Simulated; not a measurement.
Saddle point of CH6BNS, closed shell (CH₆BNS ([CH3][B]([NH2])[SH]) → CH₄BN ([CH3][B][NH]) + H₂S; bonds formed: S2–H4; bonds broken: B1–S2, N3–H4), PBE0-D4/def2-TZVP structure:

B1  (0.010, 0.238, -0.237)
S2  (-1.858, -0.712, 0.468)
N3  (-0.439, 0.518, -1.454)
H4  (-1.772, -0.232, -0.889)
C5  (1.141, 0.282, 0.827)
H6  (-1.495, -1.966, 0.151)
H7  (0.124, 0.987, -2.151)
H8  (2.025, 0.778, 0.416)
H9  (1.435, -0.721, 1.147)
H10  (0.828, 0.828, 1.721)
(Å)

Energies are electronic, without zero-point energy. Barriers and step energies count from the start structure reached by relaxing down the imaginary mode; all methods use the PBE0-D4 structures, on which another method's saddle can fall below an end. Computed with an electronic-structure code (basis: def2-TZVPP, with def2-QZVPP for the basis limit); correlated methods freeze the cores. B3LYP uses VWN-RPA correlation. Extrapolation: Hartree–Fock as exp(−7.88 √X), correlation as X^−2.97.

| method | barrier (kJ/mol) | step energy (kJ/mol) |
| --- | --- | --- |
| SPW92 | 242.3 | 210.5 |
| PBE-D4 | ? | 188.2 |
| BLYP-D4 | 245.3 | 166.1 |
| r2SCAN-D4 | 262.2 | 195.7 |
| B97M-V | 273.2 | 189.4 |
| PBE0-D4 | 268.7 | 200.8 |
| B3LYP-D4 | 265.3 | 178.3 |
| r2SCAN0-D4 | 278.0 | 203.8 |
| BHLYP-D4 | 291.6 | 191.7 |
| CAM-B3LYP-D4 | 276.6 | 183.6 |
| wB97X-V | ? | 194.7 |
| wB97M-V | ? | 186.7 |
| B2PLYP | 268.9 | 177.9 |
| PBE-QIDH | 280.6 | 203.7 |
| RPA on PBE | 266.3 | 179.7 |
| HF | 323.6 | 183.8 |
| MP2 | 270.6 | 187.2 |
| CCSD | 284.4 | 185.7 |
| CCSD(T) | 272.9 | 184.4 |

Fill in the withheld barriers. (To be estimated.)

Computed: wB97M-V 272.0; PBE-D4 245.0; wB97X-V 280.7 kJ/mol. Each is the energy of the saddle less that of the start structure, by the same method.

For comparison, the barrier by CCSD(T) at an estimated basis limit (MP2 extrapolated from triple and quadruple zeta, plus CCSD(T) − MP2 in triple zeta) is 273.5 kJ/mol.

No T1 diagnostic of these runs exceeds 0.014.

Labels in which every atom is bracketed show which atoms are joined, not bond orders.

For scale, one of the runs: CCSD(T)/def2-TZVPP, 219 basis functions, launched by `dft run in.yaml --threads 4 --pin off --events-out ev --progress --plain --max-ram 9574MiB`. The run took 36 s on 4 CPU threads of an Intel Xeon Platinum 8488C (shared host), with 3.4 GiB of host memory at its peak.
